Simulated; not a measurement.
Problem. Excited configurations of Po+: one electron is placed in a higher orbital outside [Hg] 6p2. The ground configuration is [Hg] 6p3. Method: scalar-relativistic Kohn-Sham, PBE, spin-unpolarised, spherical densities, point nucleus; computed with a radial shooting solver on a logarithmic mesh with Libxc functionals. Excitation = E - E(ground); binding = E(ion) - E, where the ion is the core of charge +2; n* = 2/sqrt(2 binding) in atomic units, and the quantum defect is n - n*.

| outer orbital | excitation (eV) | binding (eV) | n* | quantum defect | eigenvalue (eV) | <r> (bohr) |
|---|---|---|---|---|---|---|
| 5f | 13.226 | 3.770 | 3.800 | 1.200 | -2.496 | 7.577 |
| 6d | 9.936 | 7.060 | 2.776 | 3.224 | -4.750 | 4.567 |
| 6f | 14.323 | 2.672 | 4.513 | 1.487 | -1.940 | 12.66 |
| 7p | 10.715 | 6.281 | 2.944 | 4.056 | -4.827 | 6.381 |
| 7d | 13.092 | 3.904 | 3.734 | 3.266 | -2.982 | 9.536 |
| 7f | 15.098 | 1.897 | 5.356 | 1.644 | -1.464 | 19.44 |

Estimate the row for 7s.

Solution. excitation (eV) 8.346; binding (eV) 8.650; n* 2.508; quantum defect 4.492; eigenvalue (eV) -6.656; <r> (bohr) 4.976. The Delta-SCF ionisation energy is 16.996 eV (NIST Atomic Spectra Database: 19 eV, semi-empirical). Self-interaction in the functional shifts the binding energies and quantum defects, so they are the method's values and not measured ones. Spin polarisation and multiplet splitting are left out, so open shells lie too high by an amount that depends on their filling. Spin-orbit splitting is averaged out at the scalar-relativistic level.

Beside tabulated values, note that spin-unpolarised runs miss the spin-polarisation part of the exchange energy of open shells, and scalar-relativistic runs lack spin-orbit coupling.

Run times: 9 timed runs behind this needed 0.18 to 0.26 s of wall time each (median 0.2 s), on one thread (processor not recorded).
